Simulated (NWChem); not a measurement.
```tsv
	SMILES	formula	geometry optimised at
A	[C-](->[Au][OH])#[N+]C	C2H4AuNO	PBE0/def2-SVP
B	[NH2][GeH]([F])[F]	GeNH3F2	PBE0/def2-SVP
C	[OH][Sc]([OH])[Cl]	ScH2O2Cl	PBE-D3(BJ)/def2-SVP
D	CO[SiH2]Cl	CH5ClOSi	PBE0/def2-SVP
```

**Question.** Rank by dipole moment, lowest first, as NWChem gives it at PBE/def2-SVP; def2 core potentials past Kr. Flexible species stand in one conformer each, which need not be the lowest.

**Answer.** D (1.41 D), B (2.88 D), C (3.72 D), A (7.13 D)
